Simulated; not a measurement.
Isolated molecules relaxed with PBE0-D4/def2-TZVP; ΔE leaves out vibrations. CBS: MP2 limit from def2 TZ/QZ plus the TZ coupled-cluster correction, frozen cores. Functionals use def2-TZVPP. B3LYP here is the variant with VWN-RPA as its local correlation; programs differ in this. Elements past krypton have def2 core potentials. For Sn outer-core shells are correlated without core-valence functions, which leaves a few kJ/mol of doubt a bond. Each species was taken in one conformer, which may not be the lowest.

`C[O][SnH2][CH]=N` + `CS[SiH3]` → `N=[CH][SnH3]` + `COCS[SiH3]`  (redistribution)

Problem. Is it downhill or uphill in electronic energy at CCSD(T)/CBS, and by how much? (Best estimate.)

Solution. The calculation gave: Uphill: ΔE = +21.7 kcal/mol.

Problem. What do these levels give: r2SCAN-D4, B3LYP-D4, ωB97X-V, ωB97M-V, PBE, B3LYP, HF/def2-TZVPP, MP2/def2-TZVPP, CCSD/def2-TZVPP, CCSD(T)/def2-TZVPP, HF/def2-QZVPP, HF/CBS(def2)? (Estimate.)

Solution. The calculation gave: r2SCAN-D4 19.9, B3LYP-D4 19.6, ωB97X-V 18.8, ωB97M-V 18.8, PBE 19.2, B3LYP 20.4, HF/def2-TZVPP 19.5, MP2/def2-TZVPP 20.7, CCSD/def2-TZVPP 19.3, CCSD(T)/def2-TZVPP 19.2, HF/def2-QZVPP 20.1, HF/CBS(def2) 20.1 kcal/mol.

Largest T1 diagnostic among the species: 0.014.

The D4 term adds −0.7 kcal/mol with B3LYP and −0.4 kcal/mol with PBE0; it sums over pairs of atoms, weighted by their polarisabilities, and B3LYP, whose exchange is more repulsive, gets the larger term.

Wall-clock times of runs on species here (8 to 13 atoms): PBE0-D4/def2-TZVPP single point (4 runs), 1.2 to 7.5 s each; wB97X-V/def2-TZVPP single point (4 runs), 3.5 to 15 s each; MP2/def2-QZVPP single point (4 runs), 6.5 to 56 s each; CCSD(T)/def2-TZVPP single point (4 runs), 16 s to 10 min each. They ran on 2 to 4 threads of various AMD EPYC and Arm Neoverse processors. The hosts were shared, so the times are rough. The program was a development build.
